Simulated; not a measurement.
Reactions of CH7BGe (`B[CH2][GeH3]`).

Isolated molecules relaxed with PBE0-D4/def2-TZVP; ΔE leaves out vibrations. CBS: MP2 limit from def2 TZ/QZ plus the TZ coupled-cluster correction, frozen cores. This one scheme is used for every species. DFT in def2-TZVPP. For Ge outer-core shells are correlated without core-valence functions, which leaves a few kJ/mol of doubt a bond. Scalar relativity is left out up to krypton. Each species was taken in one conformer, which may not be the lowest.

```
                                                                    reaction  B2PLYP (kJ/mol)  PBE0-D4 (kJ/mol)  ωB97M-V (kJ/mol)  ωB97X-V (kJ/mol)  CCSD(T)/CBS(def2) (kJ/mol)
                             `B[CH2][GeH3]` + `C=C` → BH₃ + `C=C[CH2][GeH3]`               61                63                63                58                          61
            `B[CH2][GeH3]` + `[CH3][AlH][SH]` → `[CH3][AlH][S][GeH3]` + `BC`              -43               -46               -45               -46                         -42
                 `B[CH2][GeH3]` + `O[SiH](F)S` → `O[SiH](F)[S][GeH3]` + `BC`              -45               -48               -47               -48                         -43
               `B[CH2][GeH3]` + `N[SiH]1CN1` → `BN[SiH]1CN1` + `[CH3][GeH3]`             -120              -115              -117              -117                        -115
                                           `B[CH2][GeH3]` + H₂ → `BC` + GeH₄              -22               -18               -19               -22                         -12
                                     `B[CH2][GeH3]` + `C=N` → `BCN=C` + GeH₄               60                59                61                56                          67
              `B[CH2][GeH3]` + `[NH2][AlH2]` → `B[NH][AlH2]` + `[CH3][GeH3]`             -110              -105              -107              -107                        -104
`B[CH2][GeH3]` + `[NH2][AlH][NH2]` → `[BH2][Al]([NH2])[NH2]` + `[CH3][GeH3]`               59                57                62                56                          57
                                `B[CH2][GeH3]` + HCl → `Cl[CH2][GeH3]` + BH₃              102               109               105               100                         105
                                 `B[CH2][GeH3]` + H–F → `F[CH2][GeH3]` + BH₃              133               144               136               128                         148
```

Largest T1 diagnostic: 0.013, for `BN[SiH]1CN1`.

Wall times of runs on species here (2 to 12 atoms): PBE0-D4/def2-TZVPP single point (24 runs), 0.05 to 3.8 s each; B97M-V/def2-TZVPP single point (23 runs), 0.15 to 12 s each; wB97X-V/def2-TZVPP single point (24 runs), 0.15 to 10 s each; PBE0-D4/def2-TZVP relaxation (24 runs), 0.15 s to 2.1 min each; CCSD(T)/def2-TZVPP single point (24 runs), 0.1 s to 3 min each; PBE0-D4/def2-TZVP vibrational analysis (23 runs), 0.15 s to 2.4 min each. They ran on 2 to 4 threads of various AMD EPYC, Arm Neoverse and Intel Xeon processors (where recorded). Some hosts were shared, so the times are rough. The program was a development build.
